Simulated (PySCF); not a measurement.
# Where the electron goes

NbCpOCl2, C5H5Cl2NbO (singlet state).
Z-matrix (Å and degrees, PBE0-D3(BJ)/def2-SVP geometry), rows numbered from 1:
```
Nb
C   1  2.5514
C   2  1.4108  1   71.41
C   3  1.4239  1   69.68  2   115.78
C   4  1.4147  1   72.93  3   113.80
C   2  1.4161  1   70.68  3  -117.43
H   2  1.0893  1  119.96  3   121.61
H   3  1.0887  1  118.76  2  -123.74
H   4  1.0894  1  115.64  3  -124.08
H   5  1.0891  1  115.41  4  -122.29
H   6  1.0889  1  118.67  2   123.84
O   1  1.6910  2  144.38  3    65.82
Cl  1  2.3194  2   98.00  3   -64.35
Cl  1  2.3185  2   94.52  3  -170.25
```

Computed, not measured: TDDFT CAM-B3LYP/def2-SVPD, vertical, gas phase, core orbitals frozen in the response, def2 core potentials past Kr (PySCF 2.14.0, density-fitted response routines). Spin–orbit coupling is left out.

Kohn–Sham orbitals with the atoms that hold most of them (Löwdin shares over 4%, at most four atoms; ? is withheld):

```json
{"orbital": "HOMO-3", "ε (eV)": "-10.64", "atoms": "Cl14 35%, Cl13 34%, O12 18%, Nb1 7%"}
{"orbital": "HOMO-2", "ε (eV)": "-10.29", "atoms": "Cl13 41%, Cl14 41%, O12 15%"}
{"orbital": "HOMO-1", "ε (eV)": "-9.38", "atoms": "?"}
{"orbital": "HOMO", "ε (eV)": "?", "atoms": "C2 23%, O12 16%, C5 15%, C4 12%"}
{"orbital": "LUMO", "ε (eV)": "-1.85", "atoms": "?"}
{"orbital": "LUMO+1", "ε (eV)": "-0.57", "atoms": "Nb1 42%, O12 12%, C3 8%, Cl13 8%"}
{"orbital": "LUMO+2", "ε (eV)": "-0.34", "atoms": "Nb1 56%, O12 21%, C2 6%, Cl14 4%"}
```

Task: Give the leading atoms of the HOMO-1.

Result: Cl14 (bonded to Nb) 18%; Cl13 (bonded to Nb) 18%; C6 (bonded to 2 C, Nb and H) 16%; C3 (bonded to 2 C, Nb and H) 15%. By element: chlorine 36%, carbon 31% or more.

Task: Which atoms hold the LUMO, and with what shares?

Result: Nb1 (bonded to 5 C, 2 Cl and O) 64%; Cl14 (bonded to Nb) 12%; Cl13 (bonded to Nb) 12%. By element: niobium 64%, chlorine 23%.

Task: What is the HOMO energy, and the HOMO–LUMO gap?

Result: ε(HOMO) = -9.10 eV; the gap is 7.26 eV (0.2667 hartree).

Task: How does S1 compare with the orbital gap of 7.26 eV?

Result: S1 is at 3.83 eV (f = 0.017), 3.42 eV below the gap, made of HOMO→LUMO (97%). Without the coupling terms of the response equations the lowest excitation would equal the gap.

Task: Give energy, strength and leading configuration of S1, S2, S3, S4 and S8, and follow the Löwdin shares of the leading atoms from the occupied to the empty orbital.

Result: 
- S1 (3.83 eV, f 0.017), HOMO→LUMO (97%): C2 23% → at most 4%, O12 16% → at most 4%, Nb1 at most 13% → 64%, Cl14 at most 13% → 12%; the Löwdin share of niobium is at most 13% in HOMO and 64% in LUMO (ligand-to-metal charge transfer by this measure)
- S2 (4.06 eV, f 0.022), HOMO-1→LUMO (95%): Cl14 18% → 12%, Cl13 18% → 12%, Nb1 at most 15% → 64%; the Löwdin share of niobium is at most 15% in HOMO-1 and 64% in LUMO (ligand-to-metal charge transfer by this measure)
- S3 (4.81 eV, f 0.0097), HOMO-2→LUMO (86%): Cl13 41% → 12%, Cl14 41% → 12%, Nb1 at most 3% → 64%; the Löwdin share of niobium is at most 3% in HOMO-2 and 64% in LUMO
- S4 (5.05 eV, f 0.018), HOMO→LUMO+1 (77%): C2 23% → at most 9%, O12 16% → 12%, Nb1 at most 13% → 42%; the Löwdin share of niobium is at most 13% in HOMO and 42% in LUMO+1
- S8 (5.51 eV, f 0.011), HOMO-1→LUMO+1 (78%): Cl14 18% → at most 9%, Cl13 18% → 8%, Nb1 at most 15% → 42%, O12 at most 15% → 12%; the Löwdin share of niobium is at most 15% in HOMO-1 and 42% in LUMO+1

Löwdin shares depend on the basis, the more so with diffuse functions.

The TDDFT CAM-B3LYP/def2-SVPD run behind this (14 atoms in its input) took 2.8 min of wall time on one thread of Arm Neoverse N1, with a peak memory of 1.5 GiB. The host was shared, so the time is rough.
